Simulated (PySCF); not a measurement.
A PySCF script (with the pyscf-properties extension) for the NMR shieldings of SMILES CCB1NBN(C)BN1, C₃H₁₂B₃N₃, on a GFN2-xTB geometry:

```python
import basis_set_exchange as bse
import numpy as np
from pyscf import gto, dft
from pyscf.prop import nmr

atoms = """
C    -3.140341   -0.621498    0.700241
C    -2.435400    0.221248   -0.369904
B    -0.845151    0.199383   -0.196195
N     0.011113   -0.481392   -1.097497
B     1.417498   -0.544364   -0.940696
N     2.001327    0.107105    0.178411
C     3.444727    0.081212    0.351025
B     1.191795    0.807662    1.112148
N    -0.207032    0.838826    0.896648
H    -4.222718   -0.575809    0.586287
H    -2.832863   -1.662499    0.625987
H    -2.887304   -0.266856    1.697367
H    -2.735261   -0.152476   -1.351956
H    -2.814692    1.244187   -0.299804
H    -0.399975   -0.954991   -1.887654
H     2.081718   -1.129130   -1.714305
H     3.859584   -0.849682   -0.035922
H     3.705030    0.171923    1.405494
H     3.911480    0.911389   -0.187895
H     1.667544    1.340092    2.046561
H    -0.779998    1.332611    1.564108
"""
names = dict.fromkeys(["C", "B", "N", "H"], "pcSseg-1")
basis = {el: gto.basis.parse(bse.get_basis(n, elements=[el], fmt="nwchem")) for el, n in names.items()}
mol = gto.M(atom=atoms, basis=basis, charge=0, verbose=0)
mf = dft.RKS(mol, xc="PBE0")
mf.grids.level = 2
mf.grids.alignment = dft.numint.BLKSIZE   # the property module wants whole blocks of grid points
mf.conv_tol = 1e-9
mf.kernel()

calc = nmr.RKS(mf)   # GIAO
C = mf.mo_coeff
Co = C[:, mf.mo_occ > 0]
resp = mf.gen_response(singlet=True, hermi=2)
def vind(x):   # induced exchange potential for any number of trial vectors
    d = np.einsum("pi,xij,qj->xpq", C, 2 * x.reshape(-1, C.shape[1], Co.shape[1]), Co, optimize=True)
    return np.einsum("xpq,pi,qj->xij", resp(d - d.transpose(0, 2, 1)), C, Co, optimize=True).ravel()
mo1, _ = nmr.rhf.solve_mo1(calc, with_cphf=vind)
sigma = calc.kernel(mo1)
for i, s in enumerate(sigma):   # ppm
    print("%2d %-2s %9.2f" % (i, mol.atom_pure_symbol(i), np.trace(s) / 3))
```

Problem. What does it print?

Solution. 
```
 0 C     173.56
 1 C     172.01
 2 B      69.30
 3 N     123.24
 4 B      71.58
 5 N     122.39
 6 C     144.90
 7 B      71.70
 8 N     126.30
 9 H      30.38
10 H      30.80
11 H      30.80
12 H      31.03
13 H      30.78
14 H      26.10
15 H      26.91
16 H      28.36
17 H      28.39
18 H      28.19
19 H      26.91
20 H      26.18
```

These numbers come from an equivalent density-fitted implementation of the same equations, which agrees with the script to about 0.01 ppm for H and up to a few tenths of a ppm for heavy atoms, so last digits may differ.

Size and cost of the density-fitted run: 213 basis functions, 76 s wall time on 1 thread of an Arm Neoverse N1, shared host; peak memory 1 GiB.
